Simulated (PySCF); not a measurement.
H$_{6}$B$_{2}$, singlet, geometry from GFN2-xTB; DF-BLYP/6-31+G* (PySCF).

The PySCF input:
```python
from pyscf import gto, scf, dft

mol = gto.Mole()
mol.atom = '''
    B     0.904057    0.000133   -0.001285
    B    -0.904057   -0.000133    0.001285
    H    -0.000154    0.950460   -0.009946
    H     1.511595    0.010746    1.003479
    H     1.508740   -0.010300   -1.007772
    H     0.000154   -0.950460    0.009946
    H    -1.508740    0.010300    1.007772
    H    -1.511595   -0.010746   -1.003479
'''
mol.basis = '6-31+g*'
mol.charge = 0
mol.spin = 0
mol.verbose = 4
mol.build()

mf = dft.RKS(mol)
mf.xc = 'blyp'
mf = mf.density_fit(auxbasis='def2-universal-jkfit')
mf.kernel()
mf.analyze()
```

Output, abridged:

```
PySCF version 2.14.0

[INPUT] verbose = 4
[INPUT] num. atoms = 8
[INPUT] num. electrons = 16
[INPUT] charge = 0
[INPUT] spin (= nelec alpha-beta = 2S) = 0
[INPUT] symmetry False subgroup None
[INPUT] Mole.unit = angstrom
[INPUT] Symbol           X                Y                Z      unit          X                Y                Z       unit  Magmom
[...]
nuclear repulsion = 31.9582293185358
number of shells = 28
number of NR pGTOs = 86
number of NR cGTOs = 48
basis = 6-31+g*
ecp = {}

******** <class 'pyscf.df.df_jk.DFRKS'> ********
method = DFRKS
initial guess = minao
damping factor = 0
level_shift factor = 0
DIIS = <class 'pyscf.scf.diis.CDIIS'>
diis_start_cycle = 1
diis_space = 8
diis_damp = 0
SCF conv_tol = 1e-09
SCF conv_tol_grad = None
SCF max_cycles = 50
direct_scf = False
XC library pyscf.dft.libxc version 7.1.2
    S. Lehtola, C. Steigemann, M. J. T. Oliveira, and M. A. L. Marques,  SoftwareX 7, 1–5 (2018)
XC functionals = blyp
    A. D. Becke,  Phys. Rev. A 38, 3098 (1988)
    C. Lee, W. Yang, and R. G. Parr,  Phys. Rev. B 37, 785 (1988)
    B. Miehlich, A. Savin, H. Stoll, and H. Preuss,  Chem. Phys. Lett. 157, 200 (1989)
radial grids:
    Treutler-Ahlrichs [JCP 102, 346 (1995); DOI:10.1063/1.469408] (M4) radial grids

becke partition: Becke, JCP 88, 2547 (1988); DOI:10.1063/1.454033
pruning grids: <function nwchem_prune>
grids dens level: 3
symmetrized grids: False
atomic radii adjust function: <function treutler_atomic_radii_adjust>
small_rho_cutoff = 0
Set gradient conv threshold to 3.16228e-05
Initial guess from minao.
tot grids = 86944
init E= -53.0331502163983
[...]
cycle= 1 E= -53.1972396181424  delta_E= -0.164  |g|= 0.234  |ddm|= 2.05
[...]
cycle= 2 E= -53.203468262273  delta_E= -0.00623  |g|= 0.209  |ddm|= 0.75
[...]
cycle= 3 E= -53.2195754364013  delta_E= -0.0161  |g|= 0.0258  |ddm|= 0.344
[...]
cycle= 4 E= -53.2198136852337  delta_E= -0.000238  |g|= 0.00343  |ddm|= 0.0483
[...]
cycle= 5 E= -53.219817985349  delta_E= -4.3e-06  |g|= 0.000252  |ddm|= 0.00557
[...]
cycle= 6 E= -53.2198180064338  delta_E= -2.11e-08  |g|= 1.36e-05  |ddm|= 0.000401
[...]
cycle= 7 E= -53.2198180064936  delta_E= -5.97e-11  |g|= 1.87e-06  |ddm|= 1.84e-05
[...]
Extra cycle  E= -53.2198180064943  delta_E= -7.11e-13  |g|= 1.34e-06  |ddm|= 5.66e-06
converged SCF energy = -53.2198180064943
**** SCF Summaries ****
Total Energy =                         -53.219818006494279
Nuclear Repulsion Energy =              31.958229318535814
One-electron Energy =                 -132.025090044703177
Two-electron Energy =                   46.847042719673091
Two-electron Coulomb Energy =           57.147759966442791
DFT Exchange-Correlation Energy =      -10.300717246769699
HOMO-LUMO gap [eV] =                     5.972695733098928
**** MO energy ****
[...]
 ** Mulliken pop on meta-lowdin orthogonal AOs  **
 ** Mulliken pop  **
 ** Mulliken atomic charges  **
charge of    0B =     -0.20019
charge of    1B =     -0.20019
charge of    2H =      0.14566
charge of    3H =      0.02726
charge of    4H =      0.02726
charge of    5H =      0.14566
charge of    6H =      0.02726
charge of    7H =      0.02726
Dipole moment(X, Y, Z, Debye): -0.00000, -0.00000,  0.00000
```
